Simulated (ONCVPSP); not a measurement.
Scattering properties, ONCV potential for actinium (Ac)

ONCVPSP 4.0.1 input, shortened (lines: element, Z, core and valence counts, functional; n l f; lmax; l rc ep ncon nbas qcut; lloc lpopt rc5 dvloc0; l nproj debl; icmod fcfact rcfact), PBEsol, fully relativistic:

```
  Ac 89.00   13    5  -116133      upf
    1    0    2.00
    2    0    2.00
    2    1    6.00
    3    0    2.00
    3    1    6.00
    3    2   10.00
    4    0    2.00
    4    1    6.00
    4    2   10.00
    4    3   14.00
    5    0    2.00
    5    1    6.00
    5    2   10.00
    6    0    2.00
    6    1    6.00
    6    2    1.00
    7    0    1.75
    7    1    0.25
    3
    0    2.60    0.00    3    6    4.70
    1    3.25    0.00    4    8    4.70
    2    3.35    0.00    3    7    2.50
    3    3.15    0.07    4    8    3.60
    4    5    1.95    2.00
    0    2    1.60
    1    2    0.50
    2    2    1.00
    3    3    3.90
    3    4.25    1.10
```

Open shells are filled in proportion to 2j + 1.

In the f channel the program set the typed energies aside and used -0.001, 3.899, 7.799 Ha (j = l + 1/2; the other j can differ).

The phase is arctan(r·R′/R) of the radial function R(r), unwrapped; energies in Ha, scanned from -3 to 5 Ha. A pole is an energy at which the radial function vanishes at the test radius. The pseudo phase is shifted by a multiple of π to meet the all-electron one at the reference energy, and phase errors are pseudo minus all-electron; the curves can meet again beyond the range given. Levels narrower than the energy grid can be missing from the lists of poles. Where the grid stepped over a known ghost or core level, its pole and its step of π were put in at the level’s energy.

| channel | radius (bohr) | reference energy (Ha) | poles, all-electron | poles, pseudo | unbroken range about the reference energy with phases within 0.05 rad | phase error 1 Ha above the reference energy (rad) |
| --- | --- | --- | --- | --- | --- | --- |
| s | 2.64 | -0.15 | -1.33, 2.63 | -1.33, 2.38, 3.59 | below 2.6 | -0.004 |
| p3/2 | 3.29 | -0.04 | -0.57, 1.85 | -0.57, 1.80, 3.75 | below 2.4 | -0.003 |
| p1/2 | 3.29 | -0.06 | -0.87, 1.48, 5.00 | -0.87, 1.46, 3.78 | below 2.2 | -0.002 |
| d5/2 | 3.41 | -0.09 | 0.32, 2.65 | -0.53, 0.32, 2.85 | -0.5 to 3.2 | +0.000 |
| d3/2 | 3.41 | -0.10 | 0.26, 2.56 | 0.26, 2.43, 3.34 | below 2.6 | +0.000 |
| f7/2 | 3.19 | -0.00 | 0.10, 1.87, 4.88 | 0.17, 4.64 | 0.0 to 0.1 | +2.502 |
| f5/2 | 3.19 | -0.00 | 0.08, 1.84, 4.84 | 0.14, 4.62 | 0.0 to 0.0 | +2.519 |

Note: ghosts flagged at negative energy: d5/2 at -14.4 eV; GHOST(+) flagged for s at 86.8 eV. A true bound ghost makes a file unfit for plane-wave use.

Phases in the f5/2 channel:

| E (Ha) | all-electron | pseudo |
| --- | --- | --- |
| -2.98 | 1.428 | 1.444 |
| -2.76 | 1.422 | 1.440 |
| -2.54 | 1.415 | 1.435 |
| -2.32 | 1.407 | 1.430 |
| -2.10 | 1.398 | 1.424 |
| -1.88 | 1.387 | 1.418 |
| -1.66 | 1.374 | 1.410 |
| -1.44 | 1.357 | 1.401 |
| -1.22 | 1.337 | 1.390 |
| -1.00 | 1.309 | 1.376 |
| -0.78 | 1.268 | 1.355 |
| -0.56 | 1.201 | 1.320 |
| -0.34 | 1.050 | 1.237 |
| -0.12 | 0.108 | 0.551 |
| 0.10 | -1.620 | -1.530 |
| 0.32 | -1.956 | -1.667 |
| 0.54 | -2.470 | -1.720 |
| 0.76 | -3.666 | -1.755 |
| 0.98 | -4.284 | -1.788 |
| 1.20 | -4.493 | -1.823 |
| 1.42 | -4.596 | -1.866 |
| 1.64 | -4.663 | -1.922 |
| 1.86 | -4.716 | -2.003 |
| 2.08 | -4.765 | -2.134 |
| 2.30 | -4.820 | -2.372 |
| 2.52 | -4.898 | -2.851 |
| 2.74 | -5.050 | -3.562 |
| 2.96 | -5.557 | -4.058 |
| 3.18 | -7.030 | -4.305 |
| 3.40 | -7.511 | -4.440 |
| 3.62 | -7.655 | -4.524 |
| 3.84 | -7.724 | -4.583 |
| 4.06 | -7.767 | -4.627 |
| 4.28 | -7.797 | -4.664 |
| 4.50 | -7.822 | -4.696 |
| 4.72 | -7.843 | -4.727 |
| 4.94 | -7.862 | -4.759 |

Run time: the ONCVPSP run behind this took 11 s of wall time on one thread (processor not recorded).
